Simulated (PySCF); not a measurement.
Here is a job for PySCF.
```python
from pyscf import gto, scf, mp

mol = gto.M(
    atom='''
C    -0.66197397    1.12297663   -0.67366385
C     0.75407601    1.25299157   -0.12037658
C     1.45787052   -0.10080089   -0.13252080
C     0.66197397   -1.12297663    0.67366385
C    -0.75407601   -1.25299157    0.12037658
C    -1.45787052    0.10080089    0.13252080
H    -0.61416414    0.80216226   -1.71711692
H    -1.16380661    2.09274194   -0.64468925
H     1.32141866    1.97319664   -0.71413349
H     0.70833863    1.62726918    0.90520925
H     1.55338037   -0.44915229   -1.16379724
H     2.46383348   -0.00147979    0.28135615
H     1.16380661   -2.09274194    0.64468925
H     0.61416414   -0.80216226    1.71711692
H    -1.32141866   -1.97319664    0.71413349
H    -0.70833863   -1.62726918   -0.90520925
H    -1.55338037    0.44915229    1.16379724
H    -2.46383348    0.00147979   -0.28135615
''',
    basis='def2-sv(p)',
    verbose=4,
)

mf = scf.RHF(mol)
mf.kernel()

pt = mp.MP2(mf, frozen=6)
pt.kernel()
print('E(MP2) = %.10f' % pt.e_tot)
```

Problem. Predict the SCF-reference HOMO-LUMO gap from MP2/def2-SV(P) (PySCF).

Solution. 16.38 eV

Problem. Predict the MP2 correlation energy from MP2/def2-SV(P).

Solution. -0.7683 Eh

Problem. What nuclear repulsion energy does MP2/def2-SV(P) give?

Solution. 257.4702 Eh

Problem. Estimate the SCF-reference dipole moment that MP2/def2-SV(P) returns for this input.

Solution. 0.00 D

Problem. Predict the total energy from MP2/def2-SV(P).

Solution. -234.776307 Ha

Problem. What SCF-reference HOMO energy does MP2/def2-SV(P) give?

Solution. -11.65 eV
